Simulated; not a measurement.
Input (RPA@PBE/def2-QZVPP): A basis named .json is the Basis Set Exchange file of that set.

Input:
```yaml
crystal:
  periodic: [false, false, false]
  atoms:
    - {symbol: Rb, position_ang: [-0.00000000, -0.00000000, -0.47935972]}
    - {symbol: F, position_ang: [0.00000000, 0.00000000, 1.97070106]}
basis:
  gaussian:
    orbitals: def2-QZVPP.json
hamiltonian:
  xc: pbe
total_charge: -1
magnetization: {spin_polarized: true, initial_magnetization: 1}
correlation: {method: rpa, electrons: outside_noble_gas}
```

End of the output:

```
mean field evaluation 1: about -3037.7870 eV, gradient 1.1e2 eV
mean field evaluation 2: about -3037.5510 eV, gradient 1.1e2 eV
mean field evaluation 4: about -2856.4926 eV, gradient 3.9e2 eV
mean field evaluation 8: about -3329.8063 eV, gradient 7.4e1 eV
mean field evaluation 16: about -3373.0718 eV, gradient 3.6e-2 eV
mean field evaluation 32: about -3372.5444 eV, gradient 2.7e-2 eV
mean field evaluation 64: about -3373.1000 eV, gradient 8.2e-1 eV
mean field evaluation 96: about -3373.1119 eV, gradient 1.4e0 eV
mean field evaluation 128: about -3373.1206 eV, gradient 1.3e-1 eV
mean field evaluation 160: about -3053.1763 eV, gradient 1.1e2 eV
mean field evaluation 192: about -3100.2072 eV, gradient 1.3e2 eV
mean field -3373.07159349 eV, -123.9580947108 hartree, gradient 2.5e-6 eV, S^2 0.750046; 14 other end points of the search recorded, 0 dependent functions left out
5 core orbitals not correlated, not the lowest: weight in the atoms' cores, before any rotation towards them, 0.978 or more for the frozen orbitals, at most 0.017 for the correlated occupied ones
reference -3355.54877187 eV, -123.3141428935 hartree; 5, 4 occupied and 110, 111 virtual orbitals, 752 factors
Total energy: -3368.22539635 eV, -123.7800002507 hartree
```
